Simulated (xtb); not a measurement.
C5H15SeSi2, charge +1, singlet, geometry from GFN2-xTB (a state made from the parent by changing its charge); GFN1-xTB run with xtb.

xtb was given this input:
```
$ xtb mol.xyz --gfn 1 --chrg 1 --ohess --json

# file mol.xyz
23

C      3.63629044     0.60895657     0.75535384
Si     2.01947373     0.02387259    -0.01547822
C      2.23984704    -1.10440938    -1.51822069
Se     0.13599194     0.65166700     0.85398131
Si    -1.92275915    -0.34279573    -0.41222700
C     -1.78464750     0.51553423    -2.10163194
C     -1.54811273    -2.20576155    -0.37175647
C     -3.27290852     0.28444337     0.75797851
H      3.45231706     1.16010401     1.67493765
H      4.28852525    -0.23057797     0.98996723
H      4.17728799     1.26576157     0.07635533
H      1.34882471    -1.13708736    -2.13998063
H      3.06890730    -0.77209312    -2.14003650
H      2.46129837    -2.12213480    -1.20308861
H     -0.93064621     0.16988368    -2.67846420
H     -1.69373062     1.59287504    -1.98683539
H     -2.67414542     0.32569972    -2.69545412
H     -1.31388989    -2.53819601     0.63649348
H     -2.41426382    -2.76967874    -0.70589163
H     -0.71627181    -2.47878887    -1.01569838
H     -4.26368870     0.00721790     0.40788299
H     -3.14800329    -0.12607354     1.75783402
H     -3.24306317     1.36875500     0.84414770
```

Problem. Predict the main parts of the log of this xtb run.

Solution. 
```
   ID    Z sym.   atoms
    1    6 C      1, 3, 6-8
    2   14 Si     2, 5
    3   34 Se     4
    4    1 H      9-23

           -------------------------------------------------
          |                Calculation Setup                |
           -------------------------------------------------

           -------------------------------------------------
          |                 G F N 1 - x T B                 |
           -------------------------------------------------

          ...................................................
          :                      SETUP                      :
          :.................................................:
          :  # basis functions                  80          :
          :  # atomic orbitals                  77          :
          :  # shells                           49          :
          :  # electrons                        48          :
          :  # halogen bonds                     0          :
          :  max. iterations                   250          :
          :  Hamiltonian                  GFN1-xTB          :
          :  restarted?                      false          :
          :  GBSA solvation                  false          :
          :  PC potential                    false          :
          :  electronic temp.          300.0000000     K    :
          :  accuracy                    1.0000000          :
          :  -> integral cutoff          0.2500000E+02      :
          :  -> integral neglect         0.1000000E-07      :
          :  -> SCF convergence          0.1000000E-05 Eh   :
          :  -> wf. convergence          0.2000000E-04 e    :
          :  Broyden damping             0.4000000          :
          :  net charge                          1          :
          :  unpaired electrons                  0          :
          ...................................................

 iter      E             dE          RMSdq      gap      omega  full diag
   1    -25.6409597 -0.256410E+02  0.776E+00    3.97       0.0  T
   2    -25.6513786 -0.104189E-01  0.469E+00    4.50       1.0  T
   3    -25.5842054  0.671732E-01  0.141E+00    3.55       1.0  T
   4    -25.6552603 -0.710549E-01  0.233E-01    4.36       1.0  T
   5    -25.6564374 -0.117711E-02  0.914E-02    4.29       1.0  T
   6    -25.6565086 -0.711998E-04  0.354E-02    4.30       1.0  T
   7    -25.6565267 -0.180738E-04  0.145E-02    4.30       1.4  T
   8    -25.6565308 -0.404965E-05  0.328E-03    4.30       6.4  T
   9    -25.6565312 -0.388600E-06  0.480E-04    4.30      43.4  T
  10    -25.6565312 -0.966854E-08  0.378E-05    4.30     551.9  T
  11    -25.6565312 -0.991918E-11  0.157E-05    4.30    1331.2  T

   *** convergence criteria satisfied after 11 iterations ***

         :::::::::::::::::::::::::::::::::::::::::::::::::::::
         ::                     SUMMARY                     ::
         :::::::::::::::::::::::::::::::::::::::::::::::::::::
         :: total energy             -25.339463318297 Eh    ::
         :: gradient norm              0.054194430902 Eh/a0 ::
         :: HOMO-LUMO gap              4.301508370498 eV    ::
         ::.................................................::
         :: SCC energy               -25.656531167868 Eh    ::
         :: -> electrostatic           0.066863107149 Eh    ::
         :: repulsion energy           0.328894991201 Eh    ::
         :: dispersion energy         -0.011827141630 Eh    ::
         :: halogen bond corr.         0.000000000000 Eh    ::
         :: add. restraining           0.000000000000 Eh    ::
         :: total charge               1.000000000000 e     ::
         :::::::::::::::::::::::::::::::::::::::::::::::::::::

      -----------------------------------------------------------
     |                   =====================                   |
     |                        A N C O P T                        |
     |                   =====================                   |
     |               Approximate Normal Coordinate               |
     |                Rational Function Optimizer                |
      -----------------------------------------------------------
      -----------------------------------------------------------
     |                   =====================                   |
     |                        A N C O P T                        |
     |                   =====================                   |
     |               Approximate Normal Coordinate               |
     |                Rational Function Optimizer                |
      -----------------------------------------------------------

          ...................................................
          :                      SETUP                      :
          :.................................................:
          :   optimization level            normal          :
          :   max. optcycles                   200          :
          :   ANC micro-cycles                  20          :
          :   degrees of freedom                63          :
          :.................................................:
          :   RF solver                   davidson          :
          :   write xtbopt.log                true          :
          :   linear?                        false          :
          :   energy convergence         0.5000000E-05 Eh   :
          :   grad. convergence          0.1000000E-02 Eh/α :
          :   maxmium RF displ.          1.0000000          :
          :   Hlow (freq-cutoff)         0.1000000E-01      :
          :   Hmax (freq-cutoff)         5.0000000          :
          :   S6 in model hess.         20.0000000          :
          ...................................................

generating ANC from exact Hessian ...
Using Lindh-Hessian (1995)
 Shifting diagonal of input Hessian by    9.8921240874272291E-003
 Lowest  eigenvalues of input Hessian
[...]
 * total energy  :   -25.3473600 Eh     change       -0.7896662E-02 Eh
 * total energy  :   -25.3499333 Eh     change       -0.2573299E-02 Eh
 * total energy  :   -25.3505143 Eh     change       -0.5810707E-03 Eh
 * total energy  :   -25.3506667 Eh     change       -0.1523563E-03 Eh
 * total energy  :   -25.3507891 Eh     change       -0.1223967E-03 Eh
 * total energy  :   -25.3508312 Eh     change       -0.4206036E-04 Eh
 * total energy  :   -25.3508685 Eh     change       -0.3733325E-04 Eh
 * total energy  :   -25.3509034 Eh     change       -0.3487334E-04 Eh
 * total energy  :   -25.3509280 Eh     change       -0.2467133E-04 Eh
 * total energy  :   -25.3509472 Eh     change       -0.1911145E-04 Eh
 * total energy  :   -25.3509537 Eh     change       -0.6553058E-05 Eh
 * total energy  :   -25.3509568 Eh     change       -0.3120814E-05 Eh
   *** GEOMETRY OPTIMIZATION CONVERGED AFTER 13 ITERATIONS ***
         :: total energy             -25.350956826543 Eh    ::
[...]
  25:  1.14  26: 65.01  27:  0.23  28:230.33  29: 23.75  30:  8.62  31: 48.38  32: 58.46
  33:  7.80  34: 21.55  35:570.30  36:374.15  37:195.67  38:323.23  39:451.15  40: 56.17
  41: 39.30  42: 55.53  43: 53.14  44: 88.41  45:  4.67  46:  6.29  47: 11.46  48:  9.19
Molecule has no symmetry elements
It seems to be the C1 point group
  49:  5.23  50:  2.18  51:  4.90  52: 10.19  53:  3.41  54:  8.14  55:  0.72  56:  0.66
  57:  0.53  58:  0.40  59:  3.16  60:  0.14  61:  0.49  62:  4.86  63:  6.48  64: 11.56
  65:  5.60  66:  5.43  67:  8.43  68:  1.10  69:  2.38
 Raman intensities (Ä⁴*amu⁻¹)
   1:  0.00   2:  0.00   3:  0.00   4:  0.00   5:  0.00   6:  0.00   7:  0.00   8:  0.00
   9:  0.00  10:  0.00  11:  0.00  12:  0.00  13:  0.00  14:  0.00  15:  0.00  16:  0.00
  17:  0.00  18:  0.00  19:  0.00  20:  0.00  21:  0.00  22:  0.00  23:  0.00  24:  0.00
  25:  0.00  26:  0.00  27:  0.00  28:  0.00  29:  0.00  30:  0.00  31:  0.00  32:  0.00
  33:  0.00  34:  0.00  35:  0.00  36:  0.00  37:  0.00  38:  0.00  39:  0.00  40:  0.00
  41:  0.00  42:  0.00  43:  0.00  44:  0.00  45:  0.00  46:  0.00  47:  0.00  48:  0.00
  49:  0.00  50:  0.00  51:  0.00  52:  0.00  53:  0.00  54:  0.00  55:  0.00  56:  0.00
  57:  0.00  58:  0.00  59:  0.00  60:  0.00  61:  0.00  62:  0.00  63:  0.00  64:  0.00
  65:  0.00  66:  0.00  67:  0.00  68:  0.00  69:  0.00
 output can be read by thermo (or use thermo option).
 writing <g98.out> molden fake output.
 recommended (thermochemical) frequency scaling factor: 1.0
           -------------------------------------------------
          |             Thermodynamic Functions             |
           -------------------------------------------------

c1  symmetry found (for desy threshold:  0.10E+00) used in thermo

          ...................................................
          :                      SETUP                      :
          :.................................................:
          :  # frequencies                          63      :
          :  # imaginary freq.                       0      :
          :  linear?                             false      :
          :  only rotor calc.                    false      :
          :  symmetry                               c1      :
          :  rotational number                       1      :
          :  scaling factor                  1.0000000      :
          :  rotor cutoff                   50.0000000 cm⁻¹ :
          :  imag. cutoff                  -20.0000000 cm⁻¹ :
          :.................................................:

    mode    ω/cm⁻¹     T·S(HO)/kcal·mol⁻¹    T·S(FR)/kcal·mol⁻¹   T·S(vib)
   ------------------------------------------------------------------------
       1     22.96    -1.89622 (  4.26%)    -1.28677 ( 95.74%)    -1.31272
       2     29.87    -1.74062 ( 11.30%)    -1.20893 ( 88.70%)    -1.26900
       3     47.48    -1.46677 ( 44.85%)    -1.07171 ( 55.15%)    -1.24890
       4     60.36    -1.32540 ( 67.99%)    -1.00066 ( 32.01%)    -1.22144
       5     65.82    -1.27452 ( 75.01%)    -0.97503 ( 24.99%)    -1.19969
       6    127.40    -0.88995 ( 97.68%)    -0.77942 (  2.32%)    -0.88739
       7    129.06    -0.88254 ( 97.80%)    -0.77559 (  2.20%)    -0.88019
       8    131.60    -0.87135 ( 97.96%)    -0.76981 (  2.04%)    -0.86927
       9    144.13    -0.81940 ( 98.57%)    -0.74287 (  1.43%)    -0.81830
      10    145.34    -0.81464 ( 98.62%)    -0.74039 (  1.38%)    -0.81362
      11    152.29    -0.78812 ( 98.85%)    -0.72655 (  1.15%)    -0.78741
      12    170.17    -0.72556 ( 99.26%)    -0.69367 (  0.74%)    -0.72533
      13    177.48    -0.70208 ( 99.37%)    -0.68123 (  0.63%)    -0.70195
      14    179.02    -0.69726 ( 99.40%)    -0.67866 (  0.60%)    -0.69715
      15    191.08    -0.66108 ( 99.53%)    -0.65934 (  0.47%)    -0.66107
      16    197.87    -0.64186 ( 99.59%)    -0.64901 (  0.41%)    -0.64189
   ------------------------------------------------------------------------

   temp. (K)  partition function   enthalpy   heat capacity  entropy
                                   cal/mol     cal/K/mol   cal/K/mol   J/K/mol
 298.15  VIB  0.145E+08             8623.184     45.267     56.790
         ROT  0.124E+07              888.752      2.981     30.858
         INT  0.179E+14             9511.936     48.248     87.648
         TR   0.295E+28             1481.254      4.968     41.915
         TOT                       10993.1903    53.2163   129.5631   542.0919

       T/K    H(0)-H(T)+PV         H(T)/Eh          T*S/Eh         G(T)/Eh
   ------------------------------------------------------------------------
    298.15    0.175188E-01    0.196269E+00    0.615596E-01    0.134710E+00
   ------------------------------------------------------------------------

         :::::::::::::::::::::::::::::::::::::::::::::::::::::
         ::                  THERMODYNAMIC                  ::
         :::::::::::::::::::::::::::::::::::::::::::::::::::::
         :: total free energy         -25.216247175925 Eh   ::
         ::.................................................::
         :: total energy              -25.350956826545 Eh   ::
         :: zero point energy           0.178750484879 Eh   ::
         :: G(RRHO) w/o ZPVE           -0.044040834259 Eh   ::
         :: G(RRHO) contrib.            0.134709650620 Eh   ::
         :::::::::::::::::::::::::::::::::::::::::::::::::::::

optimized geometry written to: xtbopt.xyz

           -------------------------------------------------
          | TOTAL ENERGY              -25.350956826545 Eh   |
          | TOTAL ENTHALPY            -25.154687577730 Eh   |
          | TOTAL FREE ENERGY         -25.216247175925 Eh   |
          | GRADIENT NORM               0.000424937369 Eh/α |
          | HOMO-LUMO GAP               4.161535159274 eV   |
           -------------------------------------------------

normal termination of xtb
```
